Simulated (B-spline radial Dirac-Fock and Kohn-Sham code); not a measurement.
## Core-hole lifetimes of No⁵⁺

System: the No⁵⁺ ion, [Rn] 5f11.

The computed values come from a B-spline atomic structure program: one-electron (LDA, Dirac) transition rates at Dirac-Fock energies.

Partial widths are in eV. Coster-Kronig decay leaves a hole in the same principal shell; its rates are the weakest part of the model, often 1.5 to 2.5 times too large and more for N holes. Holes without an open Auger channel, or with an unreliable SCF state, are not listed.

```
 hole  radiative  Auger  Coster-Kronig  total  fluorescence yield  lifetime (fs)
   1s        137   2.54              0    139                   ?              ?
   2s       4.23   2.40           11.2   17.9               0.237         0.0369
2p1/2       7.09   3.17           2.62   12.9               0.551         0.0511
2p3/2       5.79   5.17              0   11.0               0.528         0.0600
   3s      0.225   1.91           18.2   20.3              0.0111         0.0324
3p1/2      0.231   2.00           13.9   16.1              0.0143         0.0408
3p3/2      0.261   3.07           9.21   12.5              0.0208         0.0525
3d3/2      0.363   4.24          0.495   5.10              0.0711          0.129
3d5/2      0.330   4.59              0   4.92              0.0671          0.134
   4s     0.0163  0.653           12.3   13.0             0.00125         0.0506
4p1/2     0.0189  0.701           9.53   10.3             0.00185         0.0642
4p3/2     0.0125  0.824           7.64   8.48             0.00148         0.0776
4d3/2    0.00886  0.965           4.59   5.56             0.00159          0.118
4d5/2    0.00689   1.09           5.05   6.15             0.00112          0.107
```

Question: What are the fluorescence yield and the lifetime of the 1s hole?

Answer: The yield is the radiative width over the total, 0.982, and the lifetime is ħ/Γ = 0.00472 fs.
